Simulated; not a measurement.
Spin states of [SnCl4]+, started from a rough parent molecule geometry. Each multiplicity (2, 4) was relaxed separately from this start (or a copy with other small noise):

```xyz
5

Cl    -1.8151    -0.8648    -1.1789
Sn     0.0098    -0.0030     0.0389
Cl    -0.3208     2.3033     0.2968
Cl     1.9731    -0.3413    -1.2138
Cl     0.1531    -1.0942     2.0569
```

Charge 1. Energies are electronic, without zero-point terms. Only these multiplicities were tried. The multiplicity alone is fixed; the spatial state is the one that the search reached.

Task: Give the order of the spin states from r2SCAN/def2-TZVP with def2 ECPs (unrestricted).

Result: Doublet < quartet. The doublet lies lowest; the quartet follows 46.2 kcal/mol above it.

| state | ΔE (kcal/mol) | <S²> | point group | bonding | Hessian |
|---|---|---|---|---|---|
| doublet | 0.0 | 0.75 | D2d | same bonds, tetrahedral | minimum |
| quartet | 46.2 | 3.76 | C2 | same bonds, four-coordinate with largest angles of 164° and 106°, with two short Cl···Cl contacts of 2.72 Å | minimum |

- doublet: distances Sn2–Cl1 2.305 Å, Sn2–Cl3 2.303 Å, Sn2–Cl4 2.304 Å, Sn2–Cl5 2.306 Å; angles at Sn2 107, 107, 107, 107, 115, 115°.
- quartet: distances Sn2–Cl1 2.421 Å, Sn2–Cl3 2.497 Å, Sn2–Cl4 2.421 Å, Sn2–Cl5 2.497 Å; angles at Sn2 67, 67, 102, 102, 106, 164°.

Spin–orbit coupling is left out, which matters for heavy atoms.
